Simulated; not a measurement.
`[OH][Al]([Cl])[O][SiH3]` + CH₄ → `[CH3][Al]([Cl])[O][SiH3]` + H₂O  (formal exchange of groups at the Al–O bond)

Gas-phase electronic energies from the program, PBE0-D4/def2-TZVP geometries. CCSD(T)/CBS adds triple-zeta CCSD(T) − MP2 to the extrapolated MP2 energy (def2 sets, frozen cores). This one scheme is used for every species. Functionals use def2-TZVPP. One conformer a species, not always the lowest.

Task: Is it downhill or uphill in electronic energy at CCSD(T)/CBS, and by how much? (Best estimate.)

Result: the program gave: Uphill: ΔE = +1.33 eV.

Task: What do these levels give: PBE-D4, BLYP-D4, r2SCAN-D4, B97M-V, r2SCANh-D4, BHLYP-D4, PBE0, RPA@PBE/def2-TZVPP, CCSD/def2-TZVPP, MP2/def2-QZVPP, HF/CBS(def2), CCSD/CBS(def2)? (Best estimate.)

Result: the program gave: PBE-D4 1.24, BLYP-D4 1.36, r2SCAN-D4 1.38, B97M-V 1.38, r2SCANh-D4 1.37, BHLYP-D4 1.42, PBE0 1.28, RPA@PBE/def2-TZVPP 1.35, CCSD/def2-TZVPP 1.38, MP2/def2-QZVPP 1.37, HF/CBS(def2) 1.51, CCSD/CBS(def2) 1.35 eV.

Largest T1 diagnostic among the species: 0.011.

In def2-TZVPP, CCSD(T) changes the Hartree–Fock value by −0.14 eV (the triples alone add −0.02 eV) and MP2 changes it by −0.12 eV. From BLYP to BHLYP (50 % exact exchange), in def2-TZVPP and without D4, ΔE moves by +0.06 eV.

Wall times of runs on species here (3 to 11 atoms): BLYP-D4/def2-TZVPP single point (4 runs), 0.2 to 2.6 s each; PBE0-D4/def2-TZVP vibrational analysis (4 runs), 0.8 s to 3.7 min each. They ran on 2 to 4 threads of Arm Neoverse V1 (where recorded). Some hosts were shared, so the times are rough. The program was a development build.
